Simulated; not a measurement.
Spin states of CSi ([Si]=[C]). Each multiplicity (1, 3, 5) was relaxed separately from this start (or a copy with other small noise):

```xyz
2

Si     0.8468    -0.0268    -0.0201
C     -0.8468     0.0268     0.0201
```

Charge 0. Energies are electronic, without zero-point terms. Only these multiplicities were tried. The multiplicity alone is fixed; the spatial state is the one that the search reached.

Results with Hartree-Fock/6-31G (unrestricted):

```csv
state,ΔE (kcal/mol),<S²>,point group,bonding,Hessian
broken-symmetry M_S = 0 state,23.2,2.27,C∞v,same bonds,minimum
triplet,0.0,2.67,C∞v,same bonds,minimum
quintet,19.2,6.00,C∞v,same bonds,minimum
```

- broken-symmetry M_S = 0 state: Distances (Å): Si1–C2 1.757.
- triplet: Bonds (Å): Si1–C2 1.837.
- quintet: Bonds (Å): Si1–C2 2.003.

broken-symmetry M_S = 0 state: With <S²> = 2.27, this M_S = 0 solution mixes singlet and higher spin states and is not a pure singlet.
triplet: <S²> is 2.67 against 2.00 for a pure state, so the energy is that of a mixture of spin states.
